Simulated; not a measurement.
Reactions of CH7MoN3O (`C[O][Mo](=[NH])(=[NH])[NH2]`).

Isolated molecules relaxed with PBE0-D4/def2-TZVP; ΔE leaves out vibrations. CBS: MP2 limit from def2 TZ/QZ plus the TZ coupled-cluster correction, frozen cores. This one scheme is used for every species. Functionals use def2-TZVPP. def2 core potentials past Kr. For Br, Ga, Ge, Mo, Se outer-core shells are correlated without core-valence functions, which leaves a few kJ/mol of doubt a bond. Scalar relativity is left out up to krypton. Each species was taken in one conformer, which may not be the lowest.

```json
{"reaction": "`C[O][Mo](=[NH])(=[NH])[NH2]` + `C[SiH](N)O` → `[NH]=[Mo](=[NH])([NH2])[NH2]` + `CO[SiH](C)O`", "B2PLYP (kJ/mol)": "-9", "PBE0-D4 (kJ/mol)": "-9", "HF/CBS(def2) (kJ/mol)": "-18"}
{"reaction": "`C[O][Mo](=[NH])(=[NH])[NH2]` + H–F → `C[O][Mo](=[NH])(=[NH])[F]` + NH₃", "B2PLYP (kJ/mol)": "-67", "PBE0-D4 (kJ/mol)": "-61", "HF/CBS(def2) (kJ/mol)": "-76"}
{"reaction": "`C[O][Mo](=[NH])(=[NH])[NH2]` + `C[N](C)[Ge][OH]` → `C[O][Mo](=[NH])(=[NH])[N](C)C` + `[NH2][Ge][OH]`", "B2PLYP (kJ/mol)": "-7", "PBE0-D4 (kJ/mol)": "-5", "HF/CBS(def2) (kJ/mol)": "-4"}
{"reaction": "`C[O][Mo](=[NH])(=[NH])[NH2]` + `[F][GaH][SeH]` → `C[Se][GaH][F]` + `[NH]=[Mo](=[NH])([NH2])[OH]`", "B2PLYP (kJ/mol)": "-40", "PBE0-D4 (kJ/mol)": "-42", "HF/CBS(def2) (kJ/mol)": "-31"}
{"reaction": "`C[O][Mo](=[NH])(=[NH])[NH2]` + `BrC1CO1` → `CC1(Br)CO1` + `[NH]=[Mo](=[NH])([NH2])[OH]`", "B2PLYP (kJ/mol)": "-67", "PBE0-D4 (kJ/mol)": "-71", "HF/CBS(def2) (kJ/mol)": "-63"}
{"reaction": "`C[O][Mo](=[NH])(=[NH])[NH2]` + `CNC` → `C[O][Mo](=[NH])(=[NH])[N](C)C` + NH₃", "B2PLYP (kJ/mol)": "-13", "PBE0-D4 (kJ/mol)": "-14", "HF/CBS(def2) (kJ/mol)": "9"}
{"reaction": "`C[O][Mo](=[NH])(=[NH])[NH2]` + CH₄ → `[CH3][Mo](=[NH])(=[NH])[NH2]` + CH₃OH", "B2PLYP (kJ/mol)": "111", "PBE0-D4 (kJ/mol)": "104", "HF/CBS(def2) (kJ/mol)": "101"}
```

(1) Give the CCSD(T)/CBS values in the same order. (Estimate.)

Largest T1 diagnostic: 0.022, for `[NH]=[Mo](=[NH])([NH2])[OH]`.

Answers

(1) Computed: -12, -55, -8, -45, -75, -20, 99 kJ/mol.

Wall-clock times of runs on species here (2 to 19 atoms): PBE0-D4/def2-TZVPP single point (19 runs), 0.15 to 13 s each on 2 to 4 threads, plus one NVIDIA H100 GPU for 3 of the runs; PBE0-D4/def2-TZVP vibrational analysis (16 runs), 1.2 s to 3.7 min each on 2 to 4 threads. They ran on various AMD EPYC, Arm Neoverse and Intel Xeon processors (where recorded). Some hosts and some GPUs were shared, so the times are rough. The program was a development build.
